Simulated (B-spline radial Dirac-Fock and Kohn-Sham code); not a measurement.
## The M4-N45N45 Auger spectrum of Cf⁵⁺

System: the Cf⁵⁺ ion, configuration [Rn] 5f7.

These are calculated numbers from a radial finite-basis atomic code; the model is Dirac-Fock (average of configuration) total-energy differences with a finite nucleus, the Breit interaction including its frequency dependence, and self-energy and vacuum-polarisation corrections. The two-hole levels come from diagonalising the Coulomb interaction among the jj configurations; intensities are independent-particle Coulomb rates. Kinetic energies are from the vacuum level. Electron correlation is not included. Open outer shells are spectators and are not coupled to the holes.

```
kinetic energy (eV)  J  leading jj holes (weight)  leading LS term (weight)  intensity (%)
             2362.7  0                N4N4 (0.99)                ³P0 (0.53)            8.4
             2375.7  2                N4N4 (1.00)                ³F2 (0.63)           25.7
             2430.2  4                N4N5 (1.00)                ¹G4 (0.85)           28.8
             2431.1  1                N4N5 (1.00)                ³P1 (1.00)            8.9
             2433.3  2                N4N5 (1.00)                ³P2 (0.51)           13.2
             2438.5  3                N4N5 (1.00)                ³F3 (1.00)           14.3
             2481.6  0                N5N5 (0.99)                ¹S0 (0.53)            0.1
             2492.5  2                N5N5 (1.00)                ¹D2 (0.49)            0.4
             2497.1  4                N5N5 (1.00)                ³F4 (0.85)            0.1
```

The strongest line, by its leading LS label ¹G4, lies at 2430.2 eV. The mean weight of the leading component is 1.00 in jj and 0.71 in LS coupling, so jj labels describe these levels better.
